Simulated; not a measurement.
CH₇NSiZn, SMILES `C[N]([SiH3])[ZnH]`. Charge 0, multiplicity 1.

```xyz
11

C    -1.3534   -0.5270    0.2143
N     0.0431   -0.2581   -0.0953
Si    0.6602    1.3034    0.2323
Zn    1.1670   -1.5090   -0.8167
H    -1.5701   -0.3903    1.2822
H    -1.6386   -1.5529   -0.0355
H    -2.0312    0.1336   -0.3429
H    -0.0465    2.3835   -0.5212
H     0.5769    1.6760    1.6773
H     2.0956    1.2925   -0.1783
H     2.0970   -2.5518   -1.4162
```

Q: List the harmonic frequencies (cm⁻¹, unscaled) at PBE0-D4/def2-TZVP. (Estimate.)

A: Computed: 72, 116, 146, 190, 212, 470, 472, 478, 694, 712, 893, 918, 954, 986, 1132, 1159, 1192, 1459, 1488, 1503, 1969, 2169, 2182, 2188, 2990, 3035, 3082.

Q: Is this a minimum?

A: Yes, all 27 modes are real.

Q: Give the ideal-gas thermochemistry at 298.15 K and 1 bar (rigid rotor, harmonic oscillator; point group Cs, symmetry number 1).

A: Zero-point energy 196.6 kJ/mol; H(298) − E = 218.2 kJ/mol; entropy 356.6 J/(mol·K), of which translation 169.2, rotation 113.4, vibration 74.0; G(298) − E = 111.9 kJ/mol. Modes under 100 cm⁻¹ are hindered rotations or soft bends, so the harmonic entropy is rough.

Wall-clock times of runs on this molecule (11 atoms): PBE0-D4/def2-TZVP relaxation, 25 s; PBE0-D4/def2-TZVP vibrational analysis, 85 s. They ran on 4 threads of Intel Xeon 6985P-C. The hosts were shared, and the program was a development build.
